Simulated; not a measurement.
Consider the formal exchange of groups at the Al–F bond: `[F][AlH][SH]` + propane → `C[CH](C)[AlH][SH]` + H–F.

Gas-phase electronic energies from the program, PBE0-D4/def2-TZVP geometries. CBS: MP2 limit from def2 TZ/QZ plus the TZ coupled-cluster correction, frozen cores. This one scheme is used for every species. Each species was taken in one conformer, which may not be the lowest.

```json
{"species": "`[F][AlH][SH]`", "CCSD(T)/CBS(def2) energy (Eh)": "-740.90186"}
{"species": "`CCC`", "CCSD(T)/CBS(def2) energy (Eh)": "-118.98051"}
{"species": "`C[CH](C)[AlH][SH]`", "CCSD(T)/CBS(def2) energy (Eh)": "-759.40897"}
{"species": "H–F", "CCSD(T)/CBS(def2) energy (Eh)": "-100.39570"}
```

**Question.** Work out ΔE.

**Answer.** ΔE = (-759.40897) + (-100.39570) − (-740.90186) − (-118.98051) = 0.07770 Eh = +2.11 eV.

Largest T1 diagnostic among the species: 0.012.

From BLYP to BHLYP (50 % exact exchange), in def2-TZVPP and without D4, ΔE moves by +0.04 eV. Leaving LDA and LC-ωPBE aside and taking each functional with its dispersion term where it has one, the values, not all of them listed here, spread over 0.27 eV, from revPBE-D4 to B2PLYP. LDA lies −0.11 eV from PBE without D4.

Wall times of runs on species here (2 to 14 atoms): revPBE-D4/def2-TZVPP single point (4 runs), 0.15 to 3.3 s each; PBE0-D4/def2-TZVP vibrational analysis (4 runs), 1.2 s to 4.6 min each. They ran on 2 to 4 threads of Arm Neoverse V1 (where recorded). Some hosts were shared, and the program was a development build.
